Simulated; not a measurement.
## Cost against result

Saddle point of C$_{2}$H$_{6}$ClGa, closed shell (C₂H₆ClGa ([CH3][Ga]([CH3])[Cl]) → CH₂ClGa ([CH2][Ga][Cl]) + CH₄; bonds formed: C2–H4; bonds broken: Ga1–C2, C3–H4), PBE0-D4/def2-TZVP structure:

```
atom    x (Å)    y (Å)    z (Å)
 Ga1  -0.5035   0.5131  -0.9823
  C2   0.9131   0.4899   0.7815
  C3  -0.8667  -1.2829  -0.5751
  H4  -0.0703  -0.4378   0.5032
 Cl5  -1.2761   2.4997  -1.1962
  H6   0.8971   0.0583   1.7881
  H7   1.8997   0.3063   0.3565
  H8   0.7619   1.5633   0.9272
  H9   0.0232  -1.8931  -0.7593
 H10  -1.7784  -1.8170  -0.8433
```

Barriers are electronic and count from the start structure reached by relaxing down the imaginary mode.

Computed with an electronic-structure code (basis: as named in each row); correlated methods freeze the cores. Filled d shells of the heavier atoms are correlated. The def2 sets are not built for correlating such inner shells, so the correlated values are less sure here. B3LYP uses VWN-RPA correlation. Extrapolation: Hartree–Fock as exp(−7.88 √X), correlation as X^−2.97.

Times are rough, for one single point on 4 threads of a shared host (Arm Neoverse V2).

The estimate by CCSD(T) at an estimated basis limit (MP2 extrapolated from triple and quadruple zeta, plus CCSD(T) − MP2 in triple zeta) is 87.31 kcal/mol.

```
      method       basis  time (s)  barrier (kcal/mol)  method less estimate
          HF      STO-3G   under 1              149.02                 61.72
       SPW92    def2-SVP   under 1               74.68                -12.63
      PBE-D4    def2-SVP   under 1               78.01                 -9.30
    B3LYP-D4       6-31G   under 1               92.96                  5.65
      PBE-D4      STO-3G         1               89.82                  2.52
     PBE0-D4    def2-SVP         1               86.20                 -1.11
       SPW92  def2-TZVPP         1               75.04                -12.26
      PBE-D4  def2-TZVPP         2               78.35                 -8.96
     BLYP-D4  def2-TZVPP         2               80.24                 -7.07
    B3LYP-D4  def2-TZVPP         3               86.23                 -1.07
    BHLYP-D4  def2-TZVPP         3               94.76                  7.46
CAM-B3LYP-D4  def2-TZVPP         3               90.98                  3.67
     PBE0-D4  def2-TZVPP         3               85.78                 -1.53
   r2SCAN-D4  def2-TZVPP         4               83.26                 -4.05
     wB97M-V    def2-SVP         5               90.24                  2.93
  r2SCAN0-D4  def2-TZVPP         5               88.54                  1.24
      B2PLYP  def2-TZVPP         6               87.69                  0.39
     CCSD(T)    def2-SVP         6               90.21                  2.90
    PBE-QIDH  def2-TZVPP         6               90.22                  2.92
  RPA on PBE  def2-TZVPP         6               86.12                 -1.19
     wB97X-V  def2-TZVPP         8               92.75                  5.44
     wB97M-V  def2-TZVPP         8               90.04                  2.74
      B97M-V  def2-TZVPP         9               85.31                 -2.00
         MP2  def2-QZVPP        26               87.34                  0.03
     CCSD(T)  def2-TZVPP       140               88.12                  0.82
```

All methods are single points on the PBE0-D4 structures.

The T1 diagnostic stays at or below 0.015. The restricted Hartree–Fock reference is unstable towards an unrestricted one at one or more of these structures.

Labels in which every atom is bracketed show which atoms are joined, not bond orders.
